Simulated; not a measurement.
Reactions of C3H4S (`C#CCS`).

Gas-phase electronic energies from the program, PBE0-D4/def2-TZVP geometries. CCSD(T)/CBS adds triple-zeta CCSD(T) − MP2 to the extrapolated MP2 energy (def2 sets, frozen cores). This one scheme is used for every species. Functionals use def2-TZVPP. def2 core potentials past Kr. For Sn outer-core shells are correlated without core-valence functions, which leaves a few kJ/mol of doubt a bond. One conformer a species, not always the lowest.

```csv
reaction,r2SCAN-D4 (kcal/mol)
`C#CCS` + `C=CC(=O)O` → `C#CCOC(=O)C=C` + H₂S,5.9
`C#CCS` + `C=C=N` → `C=C=NCS` + acetylene,8.3
`C#CCS` + `[NH2][SnH3]` → `C#C[NH][SnH3]` + CH₃SH,0.7
`C#CCS` + CH₃OH → `C#COC` + CH₃SH,10.0
`C#CCS` + `C#CN` → `C#CCNC#C` + H₂S,2.4
`C#CCS` + ethylene → `C=CCS` + acetylene,0.6
```

(1) Give the CCSD(T)/CBS values in the same order. (Best estimate.)

Largest T1 diagnostic: 0.015, for `C=CC(=O)O`.

Results:

(1) Computed: 6.4, 7.2, 3.5, 13.3, 2.3, -0.2 kcal/mol.

Wall-clock times of runs on species here: PBE0-D4/def2-TZVP vibrational analysis (12 runs), 2.9 s to 2.9 min each. They ran on 2 to 4 threads of various AMD EPYC, Arm Neoverse and Intel Xeon processors (where recorded). Some shared hosts; development build.
